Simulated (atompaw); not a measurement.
# Building the PAW (atompaw) potential for Sn (Z = 50) (PBE, scalar-relativistic).

The input file (atompaw 4.2.0.5):

```
Sn 50
GGA-PBE scalarrelativistic loggrid 1500 logderivrange -13 5 451
5 5 4 0 0 0
5 1 0.5
0 0 0
c
c
c
v
v
c
c
v
v
c
v
2
1.25 1.10 0.85 0.75
n
n
y
-1.35
n
custom polynom vanderbiltortho gaussian
3 1 ultrasoft
0.95
1.25
1.25
1.25
1.25
1.20
PWSCFOUT
UPFDX 0.0125d0 UPFXMIN -7.d0 UPFZMESH 50.d0
END
```

Command:

```bash
atompaw < Sn.input > Sn.log
```

The program printed (summary file):

```
[... start of the log left out ...]
   Valence                  :     -712.83748299989975

 PAW parameters:
       lmax =            2
         rc =    1.2512258733513768
        irc =         1022
   rc_shape =    1.1077491795256604
    rc_vloc =   0.85328276426644867
    rc_core =   0.75543142523752704
   Vloc: Non norm-conserving form with l= 3;e=   1.0000E+00
   Projector type: polynomial pseudization + Vanderbilt ortho.
   Gaussian compensation charge shape with gausstol =   1.0000E-04

 Number of basis functions     6
 No.   n  nodes  l      Energy         Cp coeff         Occ
  1    4    3    0   -0.1076713E+02  0.4707497E+01  0.2000000E+01
  2    5    4    0   -0.1605772E+01  0.1674962E+02  0.2000000E+01
  3    4    2    1   -0.7516222E+01  0.4772454E+01  0.6000000E+01
  4    5    3    1   -0.1023301E+01  0.5514154E+02  0.5000000E+00
  5    4    1    2   -0.2819007E+01 -0.1081276E+03  0.1000000E+02
  6  999    2    2   -0.1350000E+01 -0.2696729E+02  0.0000000E+00

 Eigenvalues of overlap operator (in the basis of projectors):
    1       -1.31933852E-01
    2        1.37046764E+00
    3        3.35880282E+00
    4        7.06749708E+02
    5        4.17229843E+03
    6        1.98443442E+04

The overlap operator has at least one negative eigenvalue!
It might be not positive definite...
Program is stopping.
This probably means that your projectors are too similar
or that your PAW basis is incomplete.
Advice: try to change your input parameters (f.i. : reference energies).
```

The run stopped because the overlap operator built from these waves and projectors is not positive definite.

The run took about 1.6 s on one core of a shared server CPU.
